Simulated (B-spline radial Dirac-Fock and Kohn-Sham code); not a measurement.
# Scattering functions of Cm³⁶⁺

System: Cm³⁶⁺ in the configuration [Kr] 4d10 4f14.

Model: Dirac-Fock densities. Program: a radial B-spline solver. f₀ is the Fourier transform of the spherical electron density, S the Waller-Hartree incoherent function, and s = sin θ/λ.

| s (Å⁻¹) | f₀ | S |
| --- | --- | --- |
| 0 | 60.000 | 0.000 |
| 0.03 | 59.973 | 0.019 |
| 0.04 | 59.952 | 0.034 |
| 0.05 | 59.925 | 0.052 |
| 0.07 | 59.853 | 0.103 |
| 0.09 | 59.757 | 0.169 |
| 0.12 | 59.569 | 0.300 |
| 0.16 | 59.237 | 0.530 |
| 0.2 | 58.814 | 0.822 |
| 0.26 | 58.015 | 1.370 |
| 0.34 | 56.663 | 2.288 |
| 0.44 | 54.564 | 3.689 |
| 0.58 | 51.011 | 5.999 |
| 0.75 | 46.071 | 9.103 |
| 0.97 | 39.361 | 13.189 |
| 1.26 | 31.220 | 18.176 |
| 1.64 | 23.232 | 23.785 |
| 2.13 | 17.394 | 29.878 |
| 2.77 | 13.810 | 36.387 |
| 3.59 | 10.774 | 42.305 |
| 4.66 | 7.584 | 47.105 |
| 6.06 | 5.409 | 50.995 |
| 7.87 | 4.259 | 54.030 |

f₀ starts at the number of electrons, 60, and has fallen to half at s ≈ 1.32 Å⁻¹. The sum of ⟨r²⟩ over the electrons is 4.082 bohr².

Values without a named source are computed, but for edge energies of neutral atoms, which are taken from tables.
